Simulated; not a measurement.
The numbers below are computed, except where a source is named.
U2+, configuration [Rn] 5f4. Code: a radial shooting solver on a logarithmic mesh with Libxc functionals. Model: scalar-relativistic Kohn-Sham, r2SCAN, spin-polarised, spherical densities, finite nucleus; open shells are filled with parallel spins first (spin-orbit coupling, left out, can overturn this in heavy ions); meta-GGA in the generalised Kohn-Sham scheme; Fermi nuclear charge, rms radius 5.8571 fm.

Local quantities along the radius. ELF = 1/(1 + alpha^2) is the electron localisation function; alpha = (tau - tau_W)/tau_unif compares the Pauli kinetic energy density with that of the uniform gas (summed over spins). tau is taken from the large components.

r (bohr)	ELF	alpha
0.0008468	1.000	0.01970
0.001138	1.000	0.02237
0.001531	0.999	0.02635
0.002058	0.999	0.03250
0.002767	0.998	0.04255
0.00372	0.996	0.06007
0.004961	0.992	0.09204
0.00667	0.975	0.1599
0.008968	0.910	0.3142
0.01206	0.693	0.6661
0.01621	0.397	1.232
0.02179	0.358	1.341
0.0293	0.583	0.8453
0.03908	0.742	0.5903
0.05255	0.634	0.7597
0.07065	0.361	1.329
0.09498	0.507	0.9870
0.1277	0.707	0.6439
0.1717	0.432	1.147
0.2308	0.397	1.231
0.3079	0.711	0.6371
0.4139	0.534	0.9334
0.5565	0.332	1.419
0.7482	0.648	0.7365
1.006	0.471	1.061
1.352	0.426	1.162
1.818	0.614	0.7922
2.425	0.448	1.110
3.261	0.078	3.442
4.384	0.003	17.73
5.894	0.000	99.59

On this mesh the ELF has minima near r = 0.019, 0.071, 0.20, 0.56, 1.2 bohr, which separate the shells, and maxima near 0.039 (0.74), 0.13 (0.71), 0.31 (0.71), 0.75 (0.65), 1.8 (0.61).

The calculation behind this took 0.39 s on one thread of Arm Neoverse N1. The host was shared with other jobs, which can slow a run.
